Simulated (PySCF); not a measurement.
Ga(py)H3, C₅H₈GaN.
SMILES: `[H][Ga]([H])([H])<-[n]1ccccc1`

The closed-shell ground state was solved at several levels (PySCF, density fitting, gas phase). Geometry: PBE0-D3(BJ)/def2-SVP, one conformer, isolated molecule. Relativistic effects, spin–orbit coupling among them, are left out although an element past zinc is present.

| level | basis functions | total energy (Eh) | HOMO (eV) | LUMO (eV) | gap (eV) | dipole (D) |
| --- | --- | --- | --- | --- | --- | --- |
| PBE0/pcSseg-1 (pcSseg-2 on Ga) | 205 | -2174.3949 | -7.19 | -1.97 | 5.22 | 6.63 |
| PBE0/def2-SVPD | 222 | -2173.9747 | -7.17 | -2.00 | 5.17 | 6.67 |
| B3LYP/pcSseg-1 (pcSseg-2 on Ga) | 205 | -2175.0173 | -6.99 | -2.15 | 4.84 | 6.66 |
| PBE/pcSseg-1 (pcSseg-2 on Ga) | 205 | -2174.3447 | -5.99 | -2.88 | 3.11 | 6.55 |

Problem. What might PBE/pcJ-1 (pcSseg-1 on Ga) (283 basis functions) give for the same quantities?

Solution. Total energy -2174.1422 Eh, HOMO -6.03 eV, LUMO -2.89 eV, gap 3.14 eV, dipole 6.70 D.

Problem. Over all these levels, which gives the widest orbital gap and which the narrowest?

Solution. PBE0/pcSseg-1 (pcSseg-2 on Ga) (global hybrid, 25 % exact exchange) has the widest, 5.22 eV, and PBE/pcSseg-1 (pcSseg-2 on Ga) (GGA) the narrowest, 3.11 eV. The two share the basis. From the narrowest to the widest the HOMO moves by -1.20 eV and the LUMO by +0.91 eV.

Problem. In the pcSseg-1 (pcSseg-2 on Ga) basis, how does the gap go with the fixed share of exact exchange?

Solution. PBE (0 %) 3.11 eV; B3LYP (20 %) 4.84 eV; PBE0 (25 %) 5.22 eV. Each rise in the share widens the gap here.

Problem. How far do the dipole and the HOMO energy spread over the levels?

Solution. The dipole runs from 6.55 to 6.70 D (mean 6.64 D) and the HOMO from -7.19 to -5.99 eV.

Wall times with 15 atoms in the input: B3LYP/pcSseg-1 Ga:pcSseg-2 NMR shielding, 1.7 min; PBE/pcSseg-1 Ga:pcSseg-2 NMR shielding, 2.1 min; PBE0/pcSseg-1 Ga:pcSseg-2 NMR shielding, 2.3 min; TDDFT PBE0/def2-SVPD, 3 min; PBE/pcJ-1 Ga:pcSseg-1 indirect spin-spin coupling, 3.1 min. They ran on one thread of Intel Xeon at 2.5 GHz. Each time covers all that its run computed. The hosts were shared with other jobs.
